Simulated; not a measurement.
All-electron atom: Rn+ in [Hg] 6p5.

All-electron calculation, scalar-relativistic Kohn-Sham, XLYP, spin-polarised, spherical densities, point nucleus; open shells are filled with parallel spins first (spin-orbit coupling, left out, can overturn this in heavy ions). Program: a radial shooting solver on a logarithmic mesh with Libxc functionals.

Energy parts (Ry):
total: -47117.0089
kinetic: 54080.2560
electron-nucleus: -118198.8412
Hartree: 17844.6972
exchange-correlation: -843.1210

Orbitals (lengths in bohr, moments of r in powers of bohr; <r^-3> diverges for s and p1/2; r(max) is where P^2 peaks; r(90%) holds 90 % of the orbital's charge):
| orbital | occ. | eigenvalue (Ry) | r(max) | <r^-3> | <r^4> | r(90%) |
|---|---|---|---|---|---|---|
| 1s up | 1 | -7252.610 | 0.009114 | - | 2.775e-07 | 0.0277 |
| 1s down | 1 | -7252.608 | 0.009114 | - | 2.775e-07 | 0.0277 |
| 2s up | 1 | -1321.220 | 0.05338 | - | 0.00003925 | 0.0985 |
| 2s down | 1 | -1321.220 | 0.05338 | - | 0.00003925 | 0.0985 |
| 2p up | 3 | -1119.917 | 0.04490 | 35880 | 0.00003375 | 0.0947 |
| 2p down | 3 | -1119.916 | 0.04490 | 35880 | 0.00003375 | 0.0947 |
| 3s up | 1 | -324.5284 | 0.1507 | - | 0.001397 | 0.239 |
| 3s down | 1 | -324.5274 | 0.1507 | - | 0.001397 | 0.239 |
| 3p up | 3 | -267.6384 | 0.1519 | 8478 | 0.001598 | 0.248 |
| 3p down | 3 | -267.6372 | 0.1519 | 8478 | 0.001598 | 0.248 |
| 3d up | 5 | -213.2688 | 0.1239 | 995.3 | 0.001228 | 0.233 |
| 3d down | 5 | -213.2677 | 0.1239 | 995.3 | 0.001228 | 0.233 |
| 4s up | 1 | -77.86891 | 0.3373 | - | 0.02951 | 0.510 |
| 4s down | 1 | -77.86717 | 0.3373 | - | 0.02951 | 0.510 |
| 4p up | 3 | -59.25242 | 0.3576 | 2143 | 0.04012 | 0.552 |
| 4p down | 3 | -59.25060 | 0.3576 | 2143 | 0.04012 | 0.552 |
| 4d up | 5 | -38.84459 | 0.3621 | 225.5 | 0.05228 | 0.592 |
| 4d down | 5 | -38.84256 | 0.3621 | 225.5 | 0.05227 | 0.592 |
| 4f up | 7 | -16.60106 | 0.3207 | 47.99 | 0.07193 | 0.639 |
| 4f down | 7 | -16.59883 | 0.3207 | 47.99 | 0.07192 | 0.639 |
| 5s up | 1 | -15.50252 | 0.7192 | - | 0.6188 | 1.09 |
| 5s down | 1 | -15.49773 | 0.7192 | - | 0.6187 | 1.09 |
| 5p up | 3 | -10.06782 | 0.8004 | 447.0 | 1.057 | 1.25 |
| 5p down | 3 | -10.06320 | 0.8005 | 447.0 | 1.055 | 1.25 |
| 5d up | 5 | -4.07616 | 0.9350 | 34.49 | 2.801 | 1.59 |
| 5d down | 5 | -4.06738 | 0.9348 | 34.59 | 2.772 | 1.59 |
| 6s up | 1 | -2.27093 | 1.639 | - | 21.15 | 2.64 |
| 6s down | 1 | -2.23233 | 1.633 | - | 21.11 | 2.64 |
| 6p up | 3 | -1.18005 | 2.021 | 53.12 | 61.30 | 3.45 |
| 6p down | 2 | -1.13821 | 2.019 | 52.85 | 63.63 | 3.48 |

The highest occupied level is 6p down at -15.486 eV. For comparison, the ionisation energy in NIST's Atomic Spectra Database is 19.0 eV (theoretical). In exact Kohn-Sham theory the highest level is minus the ionisation energy, but local and semilocal functionals leave it too shallow, through self-interaction and a potential that decays too fast; potentials with the right tail come closer. The density falls to 0.001 e/bohr^3 at r = 4.29 bohr. Spin moment in Bohr magnetons: 1. Summed over all electrons, <r^2> = 65.16 bohr^2, which gives a Langevin (diamagnetic) susceptibility term of -51.6 x 10^-6 cm^3/mol.

Time and hardware: the calculation behind this needed 0.41 s (wall time) on one thread (processor not recorded).
